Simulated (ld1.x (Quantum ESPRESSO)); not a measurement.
An odd input for ld1.x (Quantum ESPRESSO) 7.5 (Hf)

Command:

```bash
ld1.x < Hf.in > Hf.out
```

Input:

```
&input
   title='Hf', zed=72., rel=1, dft='PZ', iswitch=3,
   config='[Xe] 4f14 5d2 5f-2 6s2 6p0',
   nld=4, rlderiv=3.10, eminld=-7.0, emaxld=5.0, deld=0.02
 /
 &inputp
   pseudotype=4, tm=.true., lloc=-2, rcloc=1.20,
   nlcc=.false.,
   file_pseudopw='Hf.UPF', file_wfcaegen='ae.wfc', file_wfcncgen='nc.wfc', file_beta='beta', file_chi='chi'
 /
4
5S  1  0   2.00   0.00  1.85  1.85  0.0
5P  2  1   6.00   0.00  1.40  1.40  0.0
5D  3  2   2.00   0.00  2.80  2.80  0.0
5F  4  3  -2.00   0.25  2.85  2.85  0.0
 &test
   configts(1)='5s2 5p6 5d2 6s2 6p0'
 /
```

This is an input that runs to its end, with one change: pseudotype changed from 2 to 4. The unchanged file is no sound one. The potential misses its own reference levels by up to 1.3 eV, so it is not fit for use.

How does the run end?

The program refuses the input: "ld1_readin: specify correct pseudotype".

```
Program LD1 v.7.5

 %%%%%%%%%%%%%%%%%%%%%%%%%%%%%%%%%%%%%%%%%%%%%%%%%%%%%%%%%%%%%%%%%%%%%%%%%%%%%%
     Error in routine ld1_readin (1):
     specify correct pseudotype
 %%%%%%%%%%%%%%%%%%%%%%%%%%%%%%%%%%%%%%%%%%%%%%%%%%%%%%%%%%%%%%%%%%%%%%%%%%%%%%

     stopping ...
```
